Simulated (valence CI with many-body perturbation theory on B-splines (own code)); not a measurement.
Results of a calculation; reference values are marked as such.
## From CI to CI+MBPT in Md36+

Level of theory: relativistic CI+MBPT: five valence electrons over a frozen Dirac-Fock core [Kr] 4d10 4f14, a basis of 9 s, 9 p, 8 d, 6 f, 3 g, 1 h functions for each j, with the one-electron correlation potential Σ1, the two-electron term Σ2, the three-electron term Σ3, Breit, model QED; selected CI, second order for the rest (own B-spline code, finite nucleus).

No measured spectrum was set against this ion. As an estimate, large intervals hold to a few tenths of a per cent, small ones and those within an open d or f shell to about a per cent. The list stops below the first excitations out of the core.

Each rung adds one term. CI alone is the Dirac-Coulomb CI over the frozen core; QED comes last and gives the full result, which names the levels. Energies are above (5s^2 5p1/2^2 5p3/2) J=3/2 on the same rung, in cm⁻¹.

Levels are named by their leading jj configuration (3d3/2^4 stands for four electrons in 3d with j = 3/2), which in mixed levels can hold well under half, so a name can repeat and another be missing.

| Level | CI alone | Σ1 | Σ2 | Σ3 | Breit | QED | Full |
| --- | --- | --- | --- | --- | --- | --- | --- |
| (5s^2 5p1/2 5p3/2^2) J=3/2 | 1019550 | +6651 | +5910 | +378 | -11262 | +293 | 1021520 |
| (5s^2 5p1/2 5p3/2^2) J=5/2 | 1051710 | +6667 | +5019 | +205 | -11416 | +288 | 1052480 |
| (5s^2 5p1/2^2 5d3/2) J=3/2 | 1074910 | +2123 | +528 | +98 | -1729 | -2316 | 1073610 |
| (5s^2 5p1/2 5p3/2^2) J=1/2 | 1093720 | +6695 | +3667 | +52 | -11181 | +291 | 1093240 |
| (5s^2 5p1/2^2 5d5/2) J=5/2 | 1306240 | +3573 | -3284 | +206 | -4548 | -1936 | 1300260 |
| (5s 5p1/2^2 5p3/2^2) J=5/2 | 1722440 | +6564 | +6249 | +466 | -4561 | -8474 | 1722690 |
| (5s 5p1/2^2 5p3/2^2) J=1/2 | 1814200 | +6692 | +1908 | +173 | -4499 | -8422 | 1810060 |
| (5s 5p1/2^2 5p3/2^2) J=3/2 | 1825590 | +6744 | -1711 | +196 | -4839 | -8266 | 1817710 |

The middle columns are the shifts that each term adds.

**Question.** How does the ionisation energy move along the ladder, and which term matters most?

**Answer.** CI alone 1279.6, + Σ1 1282.0, + Σ2 1282.9, + Σ3 1282.7, + Breit 1281.7, + QED 1281.5 eV. The largest step is Σ1, 2.3 eV. NIST lists 1290 ± 60 eV (theoretical).

Timing: the run behind this took 2.6 min (wall time) on one thread of Arm Neoverse V1. The host was shared, so the time is rough.
